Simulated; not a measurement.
The gradient vanishes at this geometry of GeHCl3 (point group C3v).

```xyz
5

Ge    -0.0093    -0.0023     0.1401
Cl    -0.1807     2.0123    -0.5844
Cl     1.8814    -0.8021    -0.4904
Cl    -1.5797    -1.1816    -0.7292
H     -0.1116    -0.0264     1.6639
```
Charge 0, spin multiplicity 1.

### Question
Minimum or saddle, according to B3LYP (VWN5)/def2-TZVP, unrestricted as run?

### Answer
Minimum. Harmonic wavenumbers (cm⁻¹): 139, 139, 176, 402, 432, 432 (the lowest ones). No other multiplicity that converged ends lower. At this point <S²> = 0.00.
